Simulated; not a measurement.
A geometry optimisation was started from the structure below. [B(OH)4]−, start shape: trigonal monopyramidal.

```xyz
9

B      0.0977     0.0000    -0.2931
O      0.0977     0.0000     1.2604
H     -0.7814     0.0000     1.6703
O      1.6512     0.0000    -0.2931
H      2.0611     0.0000     0.5860
O     -0.6791     1.3454    -0.2931
H     -0.8840     1.7004    -1.1722
O     -0.6791    -1.3454    -0.2931
H     -0.8840    -1.7004    -1.1722
```
Charge -1, spin multiplicity 1.

The numbers are results of PBE-D3(BJ)/def2-TZVPD, restricted, not measurements.

After 18 energy evaluations the energy has fallen by 55.0 kcal/mol and the intended bonds are there, in a shape that is tetrahedral. The end point (Cs): first-order saddle, 112i cm⁻¹. The lowest imaginary mode moves mainly H7, H9, H3, H5. The symmetry of the start probably held the run here.
Pushed off the saddle, the structure relaxes by a further 0.14 kcal/mol and now the bonds are those of the previous point, in a shape that is tetrahedral (now against before: another conformation, H–O–B–O torsions 14/17/30/45/72/88° against 0/48/59/68°). The end point (C1): minimum.

Final distances B1–O2 1.519 Å, B1–O4 1.502 Å, B1–O6 1.489 Å, B1–O8 1.479 Å; angles at B1 105, 106, 111, 111, 111, 112°.

Another start of this set ends 1.35 kcal/mol lower at this level (tetrahedral; that end against this one: another conformation, H–O–B–O torsions 32/86° against 14/17/30/45/72/88°; S4). Bonds are judged by distance (1.2 times the sum of covalent radii, 1.32 for bridging hydrogen, 1.5 where pieces are held stiffly; atoms across a flat four-ring of two O, N, S or halogen bridges, and doubly bridged s-block atoms, are not joined).
